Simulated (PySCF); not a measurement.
Isomers of C5H4F2. Computed with PBE0-D3(BJ)/def2-SVP geometry optimisation, gas phase in PySCF 2.14.0. Energies are electronic, without zero-point or thermal terms, for one conformer each. No frequencies were run at this level. Point groups hold within 0.08 Å.

Question: Order them by energy at this level, lowest first, and give relative energies in kcal/mol.
A. `[CH:1]#[C:2]/[C:3](=[CH:4]/[F:5])[CH2:6][F:7]` with C2–C3–C6–F7 59°
B. `[CH:1]#[C:2][C:3](=[CH2:4])[CH:5]([F:6])[F:7]` with C2–C3–C5–F6 179°
C. `CC#C/C(F)=C\F`

Answer: B (0.0), C (3.0), A (7.7).

As drawn, the lowest has two fluorines on one carbon, which the highest lacks.

| SMILES | E (Eh) | E rel (kcal/mol) | dipole (D) | point group | A, B, C (MHz) |
| --- | --- | --- | --- | --- | --- |
| C#CC(=C)C(F)F | -391.81641 | 0.0 | 1.83 | C1 | 4449, 2059, 1500 |
| CC#C/C(F)=C\F | -391.81168 | 3.0 | 1.46 | near Cs | 3991, 1538, 1118 |
| C#C/C(=C/F)CF | -391.80420 | 7.7 | 1.77 | C1 | 3186, 2146, 1345 |

Question: How do the relative energies change in single points at PBE0/6-31G (no added dispersion term) on the same geometries?

Answer: 
| SMILES | PBE0-D3(BJ)/def2-SVP (kcal/mol) | PBE0/6-31G (kcal/mol) | shift |
| --- | --- | --- | --- |
| C#CC(=C)C(F)F | 0.0 | 0.0 | 0.0 |
| CC#C/C(F)=C\F | 3.0 | 1.5 | -1.5 |
| C#C/C(=C/F)CF | 7.7 | 7.2 | -0.5 |

Each column counts from its own lowest isomer. The order is unchanged; the largest shift is 1.5 kcal/mol.

Question: As an exercise, what shares would exp(−E/RT) give at 2000 K from these electronic energies alone (no entropy, no degeneracies)?

Answer: RT = 3.974 kcal/mol: C#CC(=C)C(F)F 61.7 %, CC#C/C(F)=C\F 29.3 %, C#C/C(=C/F)CF 9.0 %.

Wall times with 11 atoms in the input: PBE0/6-31G NMR shielding (3 runs), 5.1 to 5.6 s each; PBE0-D3(BJ)/def2-SVP geometry optimisation (3 runs), 41 s each. They ran on one thread of various AMD EPYC, Arm Neoverse and Intel Xeon processors. The times give a sense of scale, and aren't a controlled comparison. The hosts were shared with other jobs, which can slow a run.
